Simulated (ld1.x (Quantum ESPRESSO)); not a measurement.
polonium (Po): TM pseudisation with PBE, scalar-relativistic reference atom.

* Element: polonium
* Generator: ld1.x (Quantum ESPRESSO) 7.5
* Type: norm-conserving Troullier–Martins (Kleinman–Bylander form)
* Functional: PBE
* Relativity: scalar-relativistic
* Frozen core: [Xe] 4f14 5d10
* Valence charge: 6
* Reference configuration: 6s2 6p4
* Partial waves: 6s (bound): rc 1.40 bohr; 6p (bound): rc 2.25 bohr; 6d channel at 0.45 Ry: rc 1.90 bohr
* Local potential: all-electron potential smoothed inside 1.15 bohr (lloc = -1)
* Core correction: a·sin(br)/r model core, default radius (core density twice the valence density)

Poles of the logarithmic derivatives, all-electron (AE) and pseudo (PS). s: poles at 0.1 (AE) and 0.1, 2.6 (PS) Ry. p: poles at 2.1 (AE) and 1.9 (PS) Ry. d: poles at -2.3 (AE) and -0.9 (PS) Ry. Test radius 2.46 bohr.

* Cutoffs needed: 60 Ry and 180 Ry (the cutoffs (Ry, on a coarse ladder) from which the occupation-weighted sum of valence levels, in a spherical-Bessel basis at the reference potential, stays within 10 and 1 mRy of its value at 400 Ry)
* Ghost test: ghost states, extra bound levels that the all-electron valence spectrum of the same l lacks: d at -10965.2 eV, s at -218.7 eV, p at -158.8 eV, d at -13.3 eV; a true bound ghost makes a file unfit for plane-wave use (spherical-Bessel basis up to 400 Ry, 20 bohr box)
* Largest excitation error: -420 meV (all-electron minus pseudo) for 6s2 6p0, out of 7 test configurations

Timing: the run behind this took 1.3 s on one thread (processor not recorded).
